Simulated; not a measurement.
Consider the formal exchange of groups at a Ge–N bond: `[GeH3][N]1C=C1` + `C[SiH](F)S` → `F[SiH](S)[GeH3]` + `CN1C=C1`.

Computed with an electronic-structure code on PBE0-D4/def2-TZVP structures; ΔE is electronic, products minus reactants. CCSD(T)/CBS adds triple-zeta CCSD(T) − MP2 to the extrapolated MP2 energy (def2 sets, frozen cores). For Ge outer-core shells are correlated without core-valence functions, which leaves a few kJ/mol of doubt a bond. Scalar relativity is left out up to krypton. Each species was taken in one conformer, which may not be the lowest.

| species | SCS-MP2/def2-QZVPP energy (Eh) |
| --- | --- |
| `[GeH3][N]1C=C1` | -2209.43859 |
| `C[SiH](F)S` | -827.70349 |
| `F[SiH](S)[GeH3]` | -2865.49698 |
| `CN1C=C1` | -171.62551 |

**Question.** Work out ΔE.

**Answer.** ΔE = (-2865.49698) + (-171.62551) − (-2209.43859) − (-827.70349) = 0.01959 Eh = +0.53 eV. CCSD(T)/CBS gives +0.47 eV.

Largest T1 diagnostic among the species: 0.013.

Wall times of runs on species here: PBE0-D4/def2-TZVP vibrational analysis (3 runs), 80 s to 2.4 min each. They ran on 2 threads of Arm Neoverse V2 (where recorded). Some shared hosts; development build.
